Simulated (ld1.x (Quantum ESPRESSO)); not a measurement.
## C (Z = 6) PAW: all-electron and pseudo phase curves

- Element: C (Z = 6)
- Generator: ld1.x (Quantum ESPRESSO) 7.5
- Type: PAW
- Functional: PBEsol
- Relativity: scalar-relativistic
- Frozen core: [He]
- Valence charge: 4
- Reference configuration: 2s2 2p2
- Partial waves: 2s (bound): rcut 0.95, rcutus 1.25 bohr; 2s channel at 2.4 Ry: rcut 0.95, rcutus 1.25 bohr; 2p (bound): rcut 1.15, rcutus 1.45 bohr; 2p channel at 2.65 Ry: rcut 1.15, rcutus 1.45 bohr; 3d channel at 0.25 Ry: rc 1.30 bohr
- Local potential: the d channel
- Core correction: Bessel-smoothed model core inside 1.15 bohr
- Augmentation charge: BESSEL, radius 0.90 bohr

The phase is arctan(r·u′/u) with u = r·R(r), unwrapped; energies in Ry, scanned from -3 to 5 Ry. A pole is an energy at which the radial function vanishes at the test radius. The pseudo phase is shifted by a multiple of π to meet the all-electron one at the reference energy, and phase errors are pseudo minus all-electron; the curves can meet again beyond the range given. Levels narrower than the energy grid can be missing from the lists of poles.

```
channel  radius (bohr)  reference energy (Ry)  poles, all-electron  poles, pseudo  unbroken range about the reference energy with phases within 0.05 rad  phase error 1 Ry above the reference energy (rad)
      s           1.59                  -1.00                 1.91           1.91                                                        the whole range                                             +0.000
      p           1.59                  -0.38                 1.87           1.87                                                        the whole range                                             +0.000
      d           1.59                   0.25                 none           none                                                        the whole range                                             +0.000
```

Phases in the s channel:

| E (Ry) | all-electron | pseudo |
| --- | --- | --- |
| -3.00 | 0.974 | 0.974 |
| -2.52 | 0.830 | 0.830 |
| -2.04 | 0.577 | 0.577 |
| -1.56 | 0.120 | 0.120 |
| -1.08 | -0.493 | -0.493 |
| -0.60 | -0.949 | -0.949 |
| -0.12 | -1.203 | -1.203 |
| 0.36 | -1.350 | -1.350 |
| 0.84 | -1.444 | -1.444 |
| 1.32 | -1.510 | -1.510 |
| 1.80 | -1.561 | -1.561 |
| 2.28 | -1.602 | -1.602 |
| 2.76 | -1.638 | -1.638 |
| 3.24 | -1.671 | -1.671 |
| 3.72 | -1.702 | -1.702 |
| 4.20 | -1.733 | -1.734 |
| 4.68 | -1.766 | -1.767 |

Run time: the run behind this took 1.9 s (wall time) on one thread (processor not recorded).
